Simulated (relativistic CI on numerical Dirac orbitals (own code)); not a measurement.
Method of calculation: Dirac-Coulomb-Breit CI, orbitals from a KLI potential per configuration, a model potential for QED, unscaled Slater integrals (own radial code, finite nucleus).

Configurations in the expansion (outside the closed core [Kr] 4d10 4f14): 5s²5p⁶5d⁴, 5s²5p⁶5d³5f, 5s²5p⁵5d⁵, 5s²5p⁶5d³5g, 5s²5p⁶5d³6s, 5s²5p⁵5d⁴5f, 5s5p⁶5d⁵, 5s²5p⁶5d²5f6s, 5s²5p⁶5d³6p, 5s²5p⁵5d⁴5g, 5s5p⁶5d⁴5f, 5s²5p⁶5d²5f5g, 5s²5p⁶5d²6s6p, 5s²5p⁶5d³6d, 5s²5p⁶5d³7s, 5s²5p⁶5d²6s², 5s²5p⁶5d5f6s², 5s²5p⁶5d5g6s², 5s²5p⁵5d²5f6s², 5p⁶5d⁶, 5p⁵5d⁷, 5p⁵5d⁶5f. Double excitations out of closed p, d and f shells are left out; levels of such configurations are missing from the list, as are those of other unlisted configurations, and high levels can miss mixing partners. These lack a partner that the ground configuration has and come out too high: 5s²5p⁵5d⁴5g.

At this charge energies of transitions that change n are usually good to better than 1 %, and those within a shell (Δn = 0) to a few per cent. Terms inside the open d or f shell come out 10 to 20 % too wide with unscaled integrals.

Outline of the computed level scheme of Hs XXXVII. Lowest level of each configuration: 5s²5p⁶5d⁴ ³P0 at 0.000 eV; 5s²5p⁵5d⁵ ⁵D°4 at 184.234 eV.

Some strong electric-dipole decays among the lowest 45 levels: 5s²5p⁵5d⁵ ³D°1 → 5s²5p⁶5d⁴ ³P0 (3.2e+11 s⁻¹); 5s²5p⁵5d⁵ ⁵P°2 → 5s²5p⁶5d⁴ ⁵D1 (2.2e+10 s⁻¹); 5s²5p⁵5d⁵ ⁵D°3 → 5s²5p⁶5d⁴ ⁵D2 (8.8e+09 s⁻¹); 5s²5p⁵5d⁵ ³P°2 → 5s²5p⁶5d⁴ ³F3 (7.7e+09 s⁻¹); 5s²5p⁵5d⁵ ⁵P°3 → 5s²5p⁶5d⁴ ⁵D2 (7.4e+09 s⁻¹); 5s²5p⁵5d⁵ ⁵D°4 → 5s²5p⁶5d⁴ ³F4 (6.9e+09 s⁻¹).

LS names give the leading component of a level, which can be under half, so a name can repeat, a term be missing and a line seem to break the LS rules.

Time and hardware: the calculation behind this needed 14 s on one thread of AMD EPYC 7B13 (Zen 3). The host was shared with other jobs, which can slow a run.
